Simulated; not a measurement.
CH5GaS can be A, `[CH3][GaH][SH]`, or B, `S[CH2][GaH2]`.

Gas-phase electronic energies from the program, PBE0-D4/def2-TZVP geometries. CBS: MP2 limit from def2 TZ/QZ plus the TZ coupled-cluster correction, frozen cores. DFT in def2-TZVPP. B3LYP here is the variant with VWN-RPA as its local correlation; programs differ in this. For Ga outer-core shells are correlated without core-valence functions, which leaves a few kJ/mol of doubt a bond. Scalar relativity is left out up to krypton. One conformer a species, not always the lowest. Close contacts that the SMILES don't draw, and that count in the energies: Ga···S 2.62 Å in `S[CH2][GaH2]`.

A:

Z-matrix (Å, degrees):
```
C
Ga 1 1.960
H 1 1.090 2 112.0
H 1 1.093 2 110.0 3 121.2
H 1 1.093 2 109.8 3 -120.9
S 2 2.208 1 119.9 3 2.7
H 2 1.564 1 126.4 3 -177.5
H 6 1.343 2 95.1 1 -0.1
```

B:

Z-matrix (Å, degrees):
```
C
Ga 1 1.974
S 1 1.841 2 86.7
H 1 1.086 2 123.6 3 -112.7
H 1 1.089 2 115.8 3 105.7
H 2 1.566 1 117.0 3 84.2
H 2 1.562 1 117.8 3 -90.7
H 3 1.343 1 97.2 2 -79.3
```

**Question.** Which is lower in electronic energy at CCSD(T)/CBS, and by how much? (An estimate is asked.)

**Answer.** The calculation gave: A, by 153.5 kJ/mol.

**Question.** Give E(B) − E(A) in kJ/mol with B2PLYP, ωB97M-V, CCSD(T)/def2-SVP, LDA (SPW92), BLYP-D4, B3LYP, CCSD(T)/def2-TZVPP. (An estimate is asked.)

**Answer.** The calculation gave: B2PLYP 157.7, ωB97M-V 151.9, CCSD(T)/def2-SVP 156.4, LDA (SPW92) 138.8, BLYP-D4 150.9, B3LYP 158.7, CCSD(T)/def2-TZVPP 153.8. None reverses the order clearly.

**Question.** Does the order hold for the free energy at 298.15 K (harmonic terms from PBE0-D4)? (Estimate.)

**Answer.** The program gave: Yes: G(B) − G(A) = +152.9 kJ/mol, for one conformer each. Modes under 60 cm⁻¹, often nearly free rotors, make the harmonic entropy too high.

Largest T1 diagnostic: 0.013.

Leaving LDA and LC-ωPBE aside and taking each functional with its dispersion term where it has one, the values, not all of them listed here, spread over 16.6 kJ/mol, from revPBE-D4 to BHLYP-D4. LDA lies −10.0 kJ/mol from PBE without D4. In def2-TZVPP, CCSD(T) changes the Hartree–Fock value by −17.1 kJ/mol (the triples alone add −3.2 kJ/mol) and MP2 changes it by −14.7 kJ/mol.

Wall times of runs on species here (8 atoms): BLYP-D4/def2-TZVPP single point (2 runs), 2.1 to 2.7 s each; LC-wPBE/def2-TZVPP single point, 2.7 s; CCSD(T)/def2-SVP single point (2 runs), 3.1 to 3.2 s each; B97M-V/def2-TZVPP single point (2 runs), 9 to 11 s each; PBE0-D4/def2-TZVP relaxation (2 runs), 20 to 24 s each; PBE0-D4/def2-TZVP vibrational analysis (2 runs), 93 s to 2 min each. They ran on 2 threads of Arm Neoverse V2 (where recorded). Some hosts were shared, and the program was a development build.
